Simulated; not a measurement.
A set of 12 reactions (ligand exchange), with CCSD(T)/CBS values in kJ/mol:

```csv
reaction,ΔE
`FC/C=N\[SiH3]` + `[SH][GeH3]` → `[SiH3][S][GeH3]` + `N=CCF`,-40.0
`[OH][Ga]([SH])[SiH2]F` + `OCO` → `OCO[SiH2]F` + `[OH][GaH][SH]`,-99.5
`C[O][GeH]([F])[F]` + H₂Se → `[F][GeH]([F])[SeH]` + CH₃OH,-7.4
`OB(O)[SiH3]` + `[F][AlH][SH]` → `[F][AlH][S][SiH3]` + `OBO`,-97.4
`O/C=[N]/[GaH2]` + HBr → `[GaH2][Br]` + `N=CO`,-101.8
`[SiH3][SiH2]N[SiH2]Cl` + `BN[SiH3]` → `BN([SiH3])[SiH2]Cl` + `N[SiH2][SiH3]`,20.7
`[Cl][Sn]([Cl])([Cl])[I]` + `CC(C)N` → `CC(C)[NH][Sn]([Cl])([Cl])[Cl]` + HI,91.0
`F[SiH3]` + `[OH][Mg][OH]` → `[OH][Mg][O][SiH3]` + H–F,1.4
`[CH3][GeH2][F]` + `OC=S` → `[CH3][GeH2][O]C=S` + H–F,20.0
`O=[CH][AlH][OH]` + `OCF` → `[OH][AlH][O]CF` + `C=O`,-161.9
`CC1=C([SiH3])[Se]1` + `[OH][Ge][OH]` → `[OH][Ge][O][SiH3]` + `CC1=C[Se]1`,-66.5
`[SnH3][CH2]C1=CC1` + `CCO` → `CC[O][SnH3]` + `CC1=CC1`,-29.7
```

Isolated molecules relaxed with PBE0-D4/def2-TZVP; ΔE leaves out vibrations. CCSD(T)/CBS is the MP2 limit (def2-TZVPP, def2-QZVPP) plus CCSD(T) − MP2 in def2-TZVPP, frozen cores. This one scheme is used for every species. Double bonds are as drawn, so ΔE can hold a change between cis and trans. Functionals use def2-TZVPP. B3LYP here is the variant with VWN-RPA as its local correlation; programs differ in this. def2 core potentials past Kr. For Br, Ga, Ge, I, Mg, Se, Sn outer-core shells are correlated without core-valence functions, which leaves a few kJ/mol of doubt a bond. Scalar relativity is left out up to krypton. One conformer a species, not always the lowest.

Problem. Give the mean, mean absolute and largest difference (level minus CCSD(T)/CBS, kJ/mol) for: r2SCAN-D4, PBE0-D4, B3LYP-D4, ωB97X-V, ωB97M-V, PBE, PBE0, B3LYP, HF/def2-TZVPP, MP2/def2-TZVPP, SCS-MP2/def2-TZVPP, SCS-MP2/def2-QZVPP, MP2/CBS(def2), CCSD/CBS(def2). (Best estimate.)

Solution. The program gave:
```json
{"level": "r2SCAN-D4", "mean": "1.8", "mean absolute": "3.1", "largest": "10.3"}
{"level": "PBE0-D4", "mean": "3.2", "mean absolute": "6.1", "largest": "14.2"}
{"level": "B3LYP-D4", "mean": "2.7", "mean absolute": "3.6", "largest": "7.8"}
{"level": "ωB97X-V", "mean": "1.5", "mean absolute": "3.8", "largest": "10.9"}
{"level": "ωB97M-V", "mean": "1.1", "mean absolute": "3.1", "largest": "10.0"}
{"level": "PBE", "mean": "7.2", "mean absolute": "9.3", "largest": "23.1"}
{"level": "PBE0", "mean": "4.2", "mean absolute": "7.3", "largest": "14.2"}
{"level": "B3LYP", "mean": "4.4", "mean absolute": "6.6", "largest": "15.7"}
{"level": "HF/def2-TZVPP", "mean": "-2.0", "mean absolute": "12.5", "largest": "-20.9"}
{"level": "MP2/def2-TZVPP", "mean": "-1.4", "mean absolute": "4.1", "largest": "-7.9"}
{"level": "SCS-MP2/def2-TZVPP", "mean": "-1.0", "mean absolute": "4.2", "largest": "-9.4"}
{"level": "SCS-MP2/def2-QZVPP", "mean": "-1.0", "mean absolute": "3.5", "largest": "-9.3"}
{"level": "MP2/CBS(def2)", "mean": "-1.4", "mean absolute": "3.7", "largest": "-10.8"}
{"level": "CCSD/CBS(def2)", "mean": "-0.2", "mean absolute": "1.8", "largest": "4.0"}
```

The largest T1 diagnostic in the set is 0.018, for `OC=S` (customary mark 0.02).

CCSD(T)/CBS is a level of theory with its own doubt, and the functionals carry their triple-zeta basis error, so these figures describe this set and don't rank the functionals.

Wall-clock times of runs on species here (2 to 16 atoms): PBE0-D4/def2-TZVPP single point (47 runs), 0.15 to 8 s each on 2 to 4 threads, plus one NVIDIA H100 GPU for 2 of the runs; r2SCAN-D4/def2-TZVPP single point (47 runs), 0.5 to 12 s each on 2 to 4 threads, plus one NVIDIA H100 GPU for 2 of the runs; B97M-V/def2-TZVPP single point (40 runs), 0.45 to 15 s each on 2 to 4 threads, plus one NVIDIA H100 GPU for one of the runs; MP2/def2-QZVPP single point (33 runs), 4.3 to 43 s each on 2 to 4 threads, plus one NVIDIA H100 GPU for 2 of the runs; PBE0-D4/def2-TZVP relaxation (47 runs), 0.76 s to 3 min each on 2 to 4 threads, plus one NVIDIA H100 GPU for 2 of the runs; PBE0-D4/def2-TZVP vibrational analysis (39 runs), 1.2 s to 6.3 min each on 2 to 4 threads, plus one NVIDIA H100 GPU for one of the runs. They ran on various AMD EPYC, Arm Neoverse and Intel Xeon processors (where recorded). Some hosts and some GPUs were shared, and the program was a development build.
